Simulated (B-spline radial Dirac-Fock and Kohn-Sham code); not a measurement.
## X-ray scattering factor of Th⁸⁺

System: the Th⁸⁺ ion, [Xe] 4f14 5d10 6s2 6p2.

The run's input, task.json:

```json
{"items": [{
  "Z": 90,
  "q": 8,
  "cfg": [[1, 0, 2], [2, 0, 2], [2, 1, 6], [3, 0, 2], [3, 1, 6], [3, 2, 10], [4, 0, 2], [4, 1, 6], [4, 2, 10], [4, 3, 14], [5, 0, 2], [5, 1, 6], [5, 2, 10], [6, 0, 2], [6, 1, 2]],
  "A": 232,
  "rrms": 5.7848,
  "do": ["scatter"],
  "s": [0.0, 0.05, 0.1, 0.15, 0.2, 0.25, 0.3, 0.35, 0.4, 0.45, 0.5, 0.6, 0.7, 0.8, 0.9, 1.0, 1.1, 1.2, 1.4, 1.6, 1.8, 2.0, 2.5, 3.0, 3.5, 4.0, 5.0, 6.0],
  "pz": [0, 0.1, 0.2, 0.3, 0.4, 0.5, 0.6, 0.8, 1.0, 1.2, 1.4, 1.6, 1.8, 2.0, 2.5, 3.0, 4.0, 5.0, 7.0, 10.0, 15.0, 20.0, 30.0, 40.0, 60.0, 100.0],
  "hv_scatter": [1000, 2000, 5000, 30000, 50000, 100000, 500000, 1000000]
}]}
```

Command: `python xray_run.py task.json out`

Method: Dirac-Fock orbitals of the configuration average with a finite nucleus. Computed with a B-spline atomic structure program. f₀ is the Fourier transform of the spherical electron density, S the Waller-Hartree incoherent function, and s = sin θ/λ. The electron scattering factor follows from the Mott-Bethe formula f_e = 0.023934 Å⁻¹·(Z − f₀)/s².

```
s (Å⁻¹)      f₀       S  f_e (Å)
      0  82.000   0.000        –
   0.05  81.436   0.563   81.991
    0.1  79.813   2.101   24.381
   0.15  77.324   4.251   13.483
    0.2  74.229   6.634    9.436
   0.25  70.797   8.995    7.354
    0.3  67.254  11.233    6.049
   0.35  63.765  13.340    5.126
    0.4  60.427  15.348    4.424
   0.45  57.287  17.286    3.866
    0.5  54.359  19.173    3.412
    0.6  49.118  22.807    2.718
    0.7  44.615  26.241    2.217
    0.8  40.740  29.456    1.842
    0.9  37.383  32.419    1.555
      1  34.435  35.092    1.330
    1.1  31.800  37.464    1.151
    1.2  29.413  39.572    1.007
    1.4  25.248  43.227    0.791
    1.6  21.836  46.430    0.637
    1.8  19.157  49.347    0.523
      2  17.138  52.038    0.436
    2.5  14.017  57.870    0.291
      3  11.982  62.331    0.207
    3.5  10.124  65.576    0.156
      4   8.441  68.003    0.122
      5   6.113  71.493    0.080
      6   4.980  73.921    0.057
```

f₀ starts at the number of electrons, 82, and has fallen to half at s ≈ 0.79 Å⁻¹. The sum of ⟨r²⟩ over the electrons is 30.96 bohr². For an ion f_e diverges as s goes to zero, because of the net charge.
